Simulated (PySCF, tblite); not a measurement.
Species: CH12GeSSi3.
Geometry (GFN2-xTB, Å), atoms numbered from 1 in this order:
```
atom  x, y, z in Å
C1    -3.064    0.126   -1.718
Si2   -1.921   -0.213   -0.255
S3    -0.984    1.659    0.213
Si4    0.341    1.131    1.826
Ge5    1.939   -0.434    1.125
Si6    2.916   -0.474   -1.011
H7    -3.589   -0.776   -2.015
H8    -2.504    0.490   -2.575
H9    -3.804    0.881   -1.467
H10   -0.864   -1.173   -0.586
H11   -2.644   -0.661    0.935
H12   -0.502    0.654    2.924
H13    0.898    2.432    2.176
H14    3.021   -0.390    2.189
H15    1.374   -1.808    1.445
H16    3.761    0.706   -1.200
H17    3.741   -1.671   -1.193
H18    1.875   -0.472   -2.040
```

Jobs on this species (18 atoms, 108 electrons) with PySCF (density fitting) and tblite. Hardware of each: one thread of an Arm Neoverse N1, no GPU, on a shared host. Other jobs ran on the host; a repeat could differ by tens of per cent or more.

```json
{"level and settings": "GFN2-xTB", "work": "L-BFGS relaxation", "basis functions": "–", "SCF cycles": "–", "wall time": "–"}
{"level and settings": "PBE0/pcSseg-1", "work": "shieldings, charges and field gradients", "basis functions": "214", "SCF cycles": "11", "wall time": "87 s"}
{"level and settings": "GFN2-xTB", "work": "Hessian by finite differences", "basis functions": "–", "SCF cycles": "–", "wall time": "–"}
```

Problem. Fill in the missing figures.

Solution. 
